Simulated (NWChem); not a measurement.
System: InH4SO2Cl; SMILES of its parts S.[OH][In]([OH])[Cl]

```xyz
9

In    -0.3103    -0.1942    -0.0106
Cl     0.9203    -2.2007     0.0285
O     -1.1698     0.5012     1.6626
H     -1.2544    -0.1659     2.3528
O     -1.0189     0.5249    -1.7445
H     -1.0693    -0.1377    -2.4423
S      1.1743     2.1339     0.0481
H      0.3442     2.4281    -0.9844
H      0.2578     2.4500     0.9969
```
Atoms are numbered in this order, from 1.

Computed with NWChem. Coordinates come from a PBE0/def2-SVP (def2 core potentials past Kr) optimisation. Not confirmed as a minimum by frequencies.

For level PBE0/STO-3G, non-relativistic:

| Property | Result |
|---|---|
| highest occupied level (eV) | -3.28 |
| orbital gap (eV) | 6.88 |
| dipole (D) | 4.07 |

Q: What are these values for level PBE0/3-21G, non-relativistic?

A: 
| Property | Result |
|---|---|
| highest occupied level (eV) | -7.60 |
| orbital gap (eV) | 6.29 |
| dipole (D) | 2.36 |
